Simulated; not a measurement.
Rf, 104 electrons, occupied as [Rn] 5f14 6d2 7s1.5 7p0.5 (fractional occupations, a model configuration). Calculated with a radial shooting solver on a logarithmic mesh with Libxc functionals: scalar-relativistic Kohn-Sham, PBE, spin-polarised, spherical densities, finite nucleus; open shells are filled with parallel spins first (spin-orbit coupling, left out, can overturn this in heavy ions); Fermi nuclear charge, rms radius 5.95 fm (estimated from 0.836 A^(1/3) + 0.57 fm).

X-ray form factor f0, the Fourier transform of the density (f0(0) = 104):

| sin(theta)/lambda (1/angstrom) | f0 (electrons) |
|---|---|
| 0.05 | 102.390 |
| 0.1 | 98.623 |
| 0.15 | 94.056 |
| 0.2 | 89.251 |
| 0.25 | 84.406 |
| 0.3 | 79.649 |
| 0.4 | 70.835 |
| 0.5 | 63.329 |
| 0.6 | 57.125 |
| 0.8 | 47.688 |
| 1 | 40.891 |
| 1.25 | 34.583 |
| 1.5 | 29.591 |
| 2 | 21.762 |

Cost: the run behind this took 0.51 s (wall time) on one thread (processor not recorded).
